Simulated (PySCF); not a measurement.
Si(H)(Et)(OH)2 (C2H8O2Si), SMILES CC[SiH](O)O. Atoms are numbered in the order given.

```xyz
13

Si     0.5008     0.1954     0.2789
O      0.4687     1.2902    -0.9780
O      1.8332    -0.7995     0.2288
C     -0.9820    -0.9055     0.0824
C     -2.3109    -0.1562     0.0490
H      0.5108     0.9732     1.5621
H      0.9022     2.1360    -0.8420
H      2.6903    -0.4081     0.4151
H     -0.8287    -1.4754    -0.8509
H     -0.9630    -1.6525     0.8944
H     -3.1623    -0.8384    -0.0996
H     -2.3259     0.5824    -0.7670
H     -2.4917     0.3914     0.9882
```
Charge 0, spin multiplicity 1.

Geometry: PBE0-D3(BJ)/def2-SVP. Other conformers were not sampled.

All values below come from PySCF with r2SCAN/def2-TZVP.

ESP charges are fitted to the potential on shells at 1.4 to 2.0 van der Waals radii. Atomic charges (e):

| atom | Mulliken | IAO | ESP fit | Löwdin | meta-Löwdin |
|---|---|---|---|---|---|
| Si1 | … | 1.35 | 0.72 | 0.03 | 1.20 |
| O2 | … | -0.81 | -0.66 | -0.12 | -0.76 |
| O3 | … | -0.80 | -0.73 | -0.12 | -0.76 |
| C4 | … | -0.59 | 0.02 | -0.39 | -0.48 |
| C5 | -0.33 | -0.42 | -0.44 | -0.33 | -0.33 |
| H6 | … | -0.20 | -0.19 | -0.06 | -0.17 |
| H7 | 0.32 | 0.37 | 0.40 | 0.17 | 0.35 |
| H8 | 0.31 | 0.37 | 0.44 | 0.17 | 0.35 |
| H9 | 0.11 | 0.16 | 0.07 | 0.15 | 0.13 |
| H10 | 0.10 | 0.15 | 0.03 | 0.14 | 0.12 |
| H11 | 0.11 | 0.14 | 0.11 | 0.12 | 0.11 |
| H12 | 0.12 | 0.15 | 0.12 | 0.12 | 0.12 |
| H13 | 0.10 | 0.14 | 0.10 | 0.12 | 0.11 |

Fill in the missing entries. (Estimate from the structure and the level; the computed values follow.)


- Si1, Mulliken: 0.61
- O2, Mulliken: -0.54
- O3, Mulliken: -0.54
- C4, Mulliken: -0.29
- H6, Mulliken: -0.09

Give the Mayer and Wiberg (Löwdin basis) orders of the bonds. (Estimate from the structure and the level; the computed values follow.)


```
bond    Mayer  Wiberg
------  -----  ------
Si1–O2   1.16    1.65
Si1–O3   1.19    1.66
Si1–C4   1.01    1.12
C4–C5    0.96    1.32
Si1–H6   0.92    0.90
O2–H7    0.88    1.03
O3–H8    0.88    1.03
C4–H9    0.94    0.83
C4–H10   0.94    0.84
C5–H11   0.97    0.91
C5–H12   0.97    0.90
C5–H13   0.98    0.91
```
